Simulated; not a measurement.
# Counterpoise correction, worked out

The pair of Cl⁻ (SMILES [Cl-], atom 1) and C3H3N (SMILES C=CC#N, atoms 2–8), both closed shells, in one local arrangement (a lower one may exist), relaxed at PBE0-D4/def2-TZVPD:

Cl1  (-1.845, -1.129, -2.321)
C2  (0.857, -0.314, -0.385)
C3  (-0.205, 0.168, 0.254)
C4  (-0.108, 0.865, 1.489)
N5  (-0.050, 1.434, 2.492)
H6  (1.865, -0.203, 0.001)
H7  (0.672, -0.832, -1.323)
H8  (-1.185, 0.011, -0.207)
(Å)

Program: an electronic-structure code. Basis: def2-TZVPPD. Cores are frozen in the correlated methods.

CCSD(T) total energies in eV:

| system | geometry | basis functions | energy |
| --- | --- | --- | --- |
| pair | pair | all | -17152.92287 |
| Cl⁻ | as in the pair | all (partner as ghosts) | -12511.64992 |
| C3H3N | as in the pair | all (partner as ghosts) | -4640.58820 |
| Cl⁻ | as in the pair | its own | -12511.60949 |
| C3H3N | as in the pair | its own | -4640.58459 |
| Cl⁻ | free (PBE0-D4 minimum) | its own | -12511.60949 |
| C3H3N | free (PBE0-D4 minimum) | its own | -4640.60967 |

Q: Work out the interaction energy with and without the counterpoise correction, the superposition error, and the binding energy from the relaxed fragments.

A: Without correction: -17152.92287 − (-12511.60949) − (-4640.58459) = -0.72879 eV.
With correction (each fragment in the whole basis): -17152.92287 − (-12511.64992) − (-4640.58820) = -0.68475 eV = -15.79 kcal/mol.
The superposition error is the difference, 0.04404 eV, 6 % of the uncorrected value: each fragment borrows its partner's functions.
Deformation from the free shapes: 0.00000 eV for Cl⁻ and 0.02508 eV for C3H3N.
Binding energy from relaxed fragments: -0.68475 + 0.00000 + 0.02508 = -0.65967 eV = -15.21 kcal/mol (electronic, without zero-point energy; negative means bound). For comparison, the corrected interaction energy by CCSD(T) at an estimated basis limit (MP2 extrapolated from triple and quadruple zeta, plus CCSD(T) − MP2 in triple zeta) is -0.726 eV; triple zeta with the correction binds less.

No T1 diagnostic of these runs exceeds 0.014. The restricted Hartree–Fock reference is unstable towards an unrestricted one at one or more of these structures.

For scale, one of the runs: CCSD(T)/def2-TZVPPD, 250 basis functions, launched by `dft run in.yaml --threads 4 --pin off --events-out ev --progress --plain --max-ram 9574MiB`. Time: 33 s of wall clock on 4 CPU threads of an Intel Xeon 6975P-C; the host was shared. Peak host memory: 5.8 GiB.
